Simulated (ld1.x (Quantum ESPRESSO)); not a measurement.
**Fr TM: all-electron and pseudo phase curves**

ld1.x (Quantum ESPRESSO) 7.5 input, shortened:

```
&input
   title='Fr', zed=87., rel=1, dft='PBE', iswitch=3,
   config='[Rn] 6d-2 7s1 7p0'
 /
 &inputp
   pseudotype=2, tm=.true., lloc=0,
   nlcc=.true., rcore=2.35
 /
3
7P  2  1   0.00   0.00  4.20  4.20  0.0
6D  3  2  -2.00   0.35  3.40  3.40  0.0
7S  1  0   1.00   0.00  4.20  4.20  0.0
 &test
   configts(1)='7s1 7p0'
 /
```

The phase is arctan(r·u′/u) with u = r·R(r), unwrapped; energies in Ry, scanned from -2 to 5 Ry. A pole is an energy at which the radial function vanishes at the test radius. The pseudo phase is shifted by a multiple of π to meet the all-electron one at the reference energy, and phase errors are pseudo minus all-electron; the curves can meet again beyond the range given. Levels narrower than the energy grid can be missing from the lists of poles.

```
channel  radius (bohr)  reference energy (Ry)  poles, all-electron     poles, pseudo  unbroken range about the reference energy with phases within 0.05 rad  phase error 1 Ry above the reference energy (rad)
      s           4.55                  -0.16           0.68, 3.85  0.60, 2.33, 4.69                                                              below 0.9                                             -0.042
      p           4.55                  -0.04    -0.85, 1.45, 4.90        0.96, 4.91                                                            -0.6 to 0.2                                             -0.136
      d           4.55                   0.35           0.43, 2.79        0.43, 3.31                                                             0.1 to 1.0                                             +0.405
```

Note: ghost state, extra bound levels that the all-electron valence spectrum of the same l lacks: p at -47.9 eV. A true bound ghost makes a file unfit for plane-wave use.

Phases in the d channel:

| E (Ry) | all-electron | pseudo |
| --- | --- | --- |
| -2.00 | 1.414 | 1.414 |
| -1.76 | 1.403 | 1.403 |
| -1.52 | 1.389 | 1.390 |
| -1.28 | 1.372 | 1.373 |
| -1.04 | 1.349 | 1.350 |
| -0.80 | 1.314 | 1.316 |
| -0.56 | 1.255 | 1.259 |
| -0.32 | 1.124 | 1.134 |
| -0.08 | 0.551 | 0.597 |
| 0.16 | -1.204 | -1.196 |
| 0.40 | -1.550 | -1.550 |
| 0.64 | -1.682 | -1.677 |
| 0.88 | -1.800 | -1.781 |
| 1.12 | -2.004 | -1.930 |
| 1.36 | -2.729 | -2.292 |
| 1.60 | -4.083 | -3.464 |
| 1.84 | -4.444 | -4.239 |
| 2.08 | -4.569 | -4.463 |
| 2.32 | -4.635 | -4.561 |
| 2.56 | -4.679 | -4.618 |
| 2.80 | -4.713 | -4.656 |
| 3.04 | -4.744 | -4.686 |
| 3.28 | -4.775 | -4.710 |
| 3.52 | -4.811 | -4.732 |
| 3.76 | -4.860 | -4.753 |
| 4.00 | -4.943 | -4.776 |
| 4.24 | -5.142 | -4.802 |
| 4.48 | -6.056 | -4.836 |
| 4.72 | -7.338 | -4.887 |
| 4.96 | -7.607 | -4.980 |

Timing: the calculation behind this took 1.2 s on one thread (processor not recorded).
